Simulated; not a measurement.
Values are calculated unless marked as measured or tabulated.
Effect of the nuclear size on neutral dubnium, [Rn] 5f14 6d3 7s2. Level of theory: Dirac Kohn-Sham, LDA (Slater exchange, Perdew-Wang correlation), spin-unpolarised, spherical densities, finite nucleus; open shells fill j = l - 1/2 first; Fermi nuclear charge, rms radius 5.96 fm (a radial shooting solver on a logarithmic mesh with Libxc functionals). The rms radius is varied about that value; shifts are against it.

| rms radius (fm) | total energy shift (eV) | density at nucleus (e/bohr^3) | 1s1/2 shift (meV) | 2s1/2 shift (meV) | 6s1/2 shift (meV) | 6p1/2 shift (meV) | 7s1/2 shift (meV) | 6d3/2 shift (meV) | 7p1/2 (empty) shift (meV) |
|---|---|---|---|---|---|---|---|---|---|
| 5.3162 | -268 | 2.044e+07 | -98700 | -19300 | -75.9 | -4.42 | -5.70 | 3.57 | 0.975 |
| 5.7513 | -87.5 | 1.922e+07 | -32300 | -6310 | -24.8 | -1.45 | -1.86 | 1.17 | 0.318 |
| 5.9599 | 0 | 1.869e+07 | 0.000 | 0.000 | 0.000 | 0.000 | 0.000 | 0.000 | 0.000 |
| 6.2937 | 141 | 1.791e+07 | 52200 | 10200 | 40.0 | 2.35 | 3.00 | -1.89 | -0.514 |
| 6.9135 | 409 | 1.664e+07 | 151000 | 29400 | 115 | 6.84 | 8.67 | -5.45 | -1.48 |

Slopes of the eigenvalues against <r^2> in GHz/fm^2, as finite differences over the two radii next to the reference (eigenvalue slopes, not the field-shift constants of lines): 1s1/2 3130000, 2s1/2 611000, 6s1/2 2400, 6p1/2 141, 7s1/2 180, 6d3/2 -113, 7p1/2 (empty) -30.8.

Timing: 5 timed runs behind this needed 0.3 to 0.31 s of wall time each (median 0.31 s), on one thread (processor not recorded).
